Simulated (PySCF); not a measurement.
## Checking a proposed structure

A compound C8H6O gives the data below (simulated from a calculation) and was assigned the structure `c1ccc2cocc2c1`.

¹³C{¹H} NMR (computed): δ 158.2 (C), 149.6 (CH), 131.7 (C), 129.2 (CH), 128.1 (CH), 126.4 (CH), 116.4 (CH), 111.9 (CH).

¹H NMR (400 MHz, computed): δ 7.82 (m, 1H), 7.63 (m, 1H), 7.57 (d, J = 2.7 Hz, 1H), 7.44 (m, 1H), 7.41 (m, 1H), 6.91 (d, J = 2.7 Hz, 1H).

PySCF 2.14.0 with density-fitted response routines calculation with shielding tensors at PBE0/pcSseg-1 (GIAO), coordinates at the PBE0-D3(BJ)/def2-SVP level and J: B3LYP/pcJ-1 (without the spin–dipole term); non-relativistic, single conformer, in vacuum.

Referencing at the same level of theory: ¹H and ¹³C vs TMS.

Question: Compare with the shifts computed for the proposed structure, pairing carbons in order of shift.

Answer: Atoms are numbered as in `[cH:1]1[cH:2][cH:3][c:4]2[cH:5][o:6][cH:7][c:8]2[cH:9]1`. Hydrogens are named by the atom that carries them.

| atom | computed for proposal | given list | difference |
| --- | --- | --- | --- |
| C5 | 137.8 | 158.2 | -20.4 |
| C7 | 137.8 | 149.6 | -11.8 |
| C1 | 129.7 | 131.7 | -2.0 |
| C2 | 129.7 | 129.2 | +0.5 |
| C4 | 128.3 | 128.1 | +0.2 |
| C8 | 128.3 | 126.4 | +1.9 |
| C3 | 124.8 | 116.4 | +8.4 |
| C9 | 124.8 | 111.9 | +12.9 |

The rms difference is 10.0 ppm and the largest -20.4 ppm at C5 (aromatic CH next to the ring oxygen). The proposal also would give 4 carbon signals, not 8. The carbon types in order of shift don't match either: CH, CH, CH, CH, C, C, CH, CH for the proposal against C, CH, C, CH, CH, CH, CH, CH in the data. The proposal doesn't fit.

Question: Which isomer fits?

Answer: benzofuran.

Carbon types of the structure: 2 × C, 6 × CH, which accounts for all hydrogens. δC 158.2, 131.7: ring-fusion aromatic carbon. δC 149.6: aromatic CH next to the ring oxygen. δC 129.2, 128.1, 126.4, 116.4, 111.9: aromatic CH. δH 7.57: hydrogen on an aromatic CH next to the ring oxygen; it sits in the deshielding region of the aromatic ring current.

This is the structure that produced the data.

Splittings below 1 Hz are ignored in the labels, and close J values are merged. Unscaled 3J(H,H) at this level run about 10 % above measured values. Shifts are as computed. Against solution values, carbons near 30 ppm lie about +2 ppm off and those near 130 ppm about +5 ppm. Of 1211 compounds with measured shifts, 218 miss one by over three times the rms of a fit or turn the order of signals round; such compounds aren't used in these exercises.

Wall time of the runs with 15 atoms in the input: PBE0/pcSseg-1 NMR shielding (2 runs), 17 to 26 s each; B3LYP/pcJ-1 indirect spin-spin coupling, 58 s. They ran on one thread (processor not recorded). Each time covers all that its run computed.
